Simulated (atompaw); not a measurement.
# Plane-wave convergence, PAW (atompaw) potential for magnesium

```
Element                 : Mg (Z = 12)
Generator               : atompaw 4.2.0.5
Type                    : PAW
Functional              : PBEsol
Relativity              : scalar-relativistic
Frozen core             : [Ne]
Valence charge          : 2
Reference configuration : 3s1 3p0 (charge +1)
Partial waves           : 3s (bound): rc 2.45 bohr; 3s channel at 0.05 Ry: rc 3.00 bohr; 3p (bound, empty): rc 3.00 bohr; 3p channel at 0.6 Ry: rc 3.00 bohr
Local potential         : bessel scheme, radius 2.25 bohr
Core correction         : smooth core density matched at 2.90 bohr
Augmentation charge     : sinc compensation charge, radius 3.00 bohr; PAW radius 3.00 bohr; waves and projectors: custom polynom vanderbiltortho
```

The pseudo-atom Hamiltonian at the reference potential is diagonalised in spherical Bessel functions j_l(qr) that vanish at 20 bohr, with q² up to the cutoff. All-electron valence levels (Ry): 3s -0.8313, 3p -0.5153.

**Question.** How do the lowest levels (Ry) of each channel move with the cutoff, and are there ghosts?

**Answer.**

| cutoff (Ry) | s #1 | p #1 | d #1 | f #1 | f #2 | Σ f·Δε (mRy) |
| --- | --- | --- | --- | --- | --- | --- |
| 8 | -0.8311 | -0.5153 | -0.1958 | -0.0559 | 0.0420 | 0.1 |
| 10 | -0.8313 | -0.5153 | -0.1958 | -0.0559 | 0.0420 | 0.0 |
| 12 | -0.8313 | -0.5153 | -0.1958 | -0.0559 | 0.0420 | 0.0 |
| 400 | -0.8313 | -0.5153 | -0.1958 | -0.0559 | 0.0420 | 0.0 |

Result: no extra level below or beside the all-electron valence levels (s, p, d, f tested); 10 mRy is reached at 6 Ry and 1 mRy at 8 Ry.

The atompaw run behind this took 0.87 s on one thread (processor not recorded).
